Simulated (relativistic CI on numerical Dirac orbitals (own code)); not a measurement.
# Line list: Electric-dipole lines, Cf LXXXI

Computed by Dirac-Coulomb-Breit CI, separate exchange-only KLI orbitals for each configuration, QED by a radiative potential, unscaled Slater integrals (own radial code, finite nucleus).

Configurations in the expansion (outside the closed core [Ne]): 3s2 3p6, 3s2 3p5 3d, 3s 3p6 3d, 3s2 3p5 4s, 3s2 3p5 4p, 3s2 3p5 4d, 3s2 3p5 4f, 3s 3p6 4s, 3s 3p6 4p, 3p6 3d 4p, 3s 3p6 4d, 3s 3p6 4f, 3s2 3p5 5s, 3s2 3p5 5p, 3s2 3p5 5d, 3s2 3p5 5f, 3s2 3p5 5g, 3s 3p6 5s, 3s2 3p5 6s, 3s 3p6 5p, 3s2 3p5 6p, 3s2 3p5 6d, 3p6 3d2, 3p5 3d3, 3p5 3d2 4s, 3p5 3d2 4p, 3p5 3d2 4d, 3p5 3d2 4f, 3p6 3d 4s, 3p5 3d 4s2, 3p5 3d 4s 4p, 3p5 3d 4s 4d, 3p5 3d 4s 4f. Double excitations out of closed p, d and f shells are left out; levels of such configurations are missing from the list, as are those of other unlisted configurations, and high levels can miss mixing partners. These lack a partner that the ground configuration has and come out too high: 3s2 3p5 5s, 3s2 3p5 5p, 3s2 3p5 5d, 3s2 3p5 5f, 3s2 3p5 5g.

```tsv
λ vac (nm)	Lower	Upper	A (s⁻¹)	E lower (eV)	E upper (eV)
0.17059	3s2 3p5 3d 3F°_3 [4]	3s2 3p5 5f 3G_4 [206]	2.55e+14	364.29	7632.27
0.17678	3s2 3p5 3d 3F°_4 [6]	3s2 3p5 5f 3G_5 [209]	2.50e+14	641.29	7654.88
0.22840	3s2 3p6 1S_0 [1]	3s2 3p5 4d 1P°_1 [101]	7.09e+14	0.00	5428.28
0.23794	3s2 3p5 3d 3F°_2 [10]	3s2 3p5 4f 3G_3 [177]	6.94e+14	1761.40	6972.10
0.23817	3s2 3p5 3d 3P°_0 [2]	3s2 3p5 4f 3D_1 [114]	3.56e+14	344.17	5549.85
0.23828	3s 3p6 3d 3D_1 [14]	3s 3p6 4f 3F°_2 [189]	6.24e+14	2111.97	7315.29
0.23832	3s2 3p5 3d 3F°_3 [4]	3s2 3p5 4f 3F_3 [118]	1.42e+14	364.29	5566.67
0.23847	3s2 3p5 3d 3P°_1 [3]	3s2 3p5 4f 3D_2 [117]	4.27e+14	362.26	5561.48
0.23861	3s 3p6 3d 3D_2 [15]	3s 3p6 4f 3F°_3 [190]	6.87e+14	2122.86	7318.99
0.23864	3s2 3p5 3d 3D°_2 [5]	3s2 3p5 4f 3F_3 [118]	5.52e+14	371.27	5566.67
0.23867	3s2 3p5 3d 3F°_3 [4]	3s2 3p5 4f 3G_4 [116]	6.89e+14	364.29	5559.02
0.23888	3s2 3p5 3d 3D°_2 [5]	3s2 3p5 4f 3D_2 [117]	2.42e+14	371.27	5561.48
0.23900	3s2 3p5 3d 3P°_1 [3]	3s2 3p5 4f 3D_1 [114]	3.39e+14	362.26	5549.85
0.24001	3s2 3p5 3d 3D°_1 [11]	3s2 3p5 4f 3F_2 [178]	6.06e+14	1816.11	6981.88
0.24967	3s2 3p5 3d 3P°_2 [12]	3s2 3p5 4f 3D_3 [179]	6.76e+14	2052.18	7018.06
0.24987	3s2 3p5 3d 3F°_3 [13]	3s2 3p5 4f 3G_4 [180]	7.02e+14	2059.09	7021.02
0.24988	3s 3p6 3d 3D_3 [16]	3s 3p6 4f 3F°_4 [191]	7.04e+14	2398.94	7360.67
0.25004	3s2 3p5 3d 3F°_4 [6]	3s2 3p5 4f 3G_5 [119]	7.00e+14	641.29	5599.87
0.25009	3s2 3p5 3d 1D°_2 [7]	3s2 3p5 4f 1F_3 [120]	5.85e+14	650.11	5607.72
0.25053	3s2 3p5 3d 3D°_3 [8]	3s2 3p5 4f 3F_4 [121]	6.27e+14	665.69	5614.63
0.25056	3s 3p6 3d 1D_2 [17]	3s 3p6 4f 1F°_3 [192]	6.72e+14	2420.09	7368.31
0.25241	3s2 3p5 3d 1P°_1 [9]	3s2 3p5 4f 1D_2 [122]	5.64e+14	707.97	5620.06
0.58153	3s2 3p5 4f 3G_4 [116]	3s2 3p5 5g 3H°_5 [214]	1.88e+14	5559.02	7691.04
0.58951	3s2 3p5 4f 3G_5 [119]	3s2 3p5 5g 3H°_6 [217]	1.92e+14	5599.87	7703.04
0.59220	3s2 3p5 4f 3F_4 [121]	3s2 3p5 5g 3G°_5 [220]	1.78e+14	5614.63	7708.25
0.68269	3s2 3p6 1S_0 [1]	3s2 3p5 3d 3D°_1 [11]	3.94e+13	0.00	1816.11
0.68541	3p6 3d2 1G_4 [24]	3p5 3d3 1G°_4 [141]	4.49e+13	4548.87	6357.77
0.70503	3s2 3p5 3d 3F°_3 [4]	3s 3p6 3d 3D_2 [15]	4.46e+13	364.29	2122.86
0.70540	3s2 3p5 3d 3F°_4 [6]	3s 3p6 3d 3D_3 [16]	4.09e+13	641.29	2398.94
1.8229	3s2 3p5 4s 3P°_2 [20]	3s2 3p5 4p 3D_3 [58]	6.67e+12	4465.12	5145.26
```

Terms are leading LS components. Brackets give the number of a level in order of energy, since labels repeat. The list gives strong lines, with weight on those to low levels, without lines whose two gauges differ by over a factor of 2.5, among the lowest 400 of 2050 levels, so that lines to higher ones, which can be the strongest, are missing. Levels whose partners in the same complex of configurations lie outside the list can be far off, and so can their lines. Rates are taken at the computed energies, electric ones in the length gauge.

At this charge energies of transitions that change n are usually good to better than 1 %, and those within a shell (Δn = 0) to a few per cent.

LS names give the leading component of a level, which can be under half, so a name can repeat, a term be missing and a line seem to break the LS rules.

Run time: the run behind this took 4.8 s on one thread of Intel Xeon Platinum 8488C (Sapphire Rapids). The host was shared with other jobs.
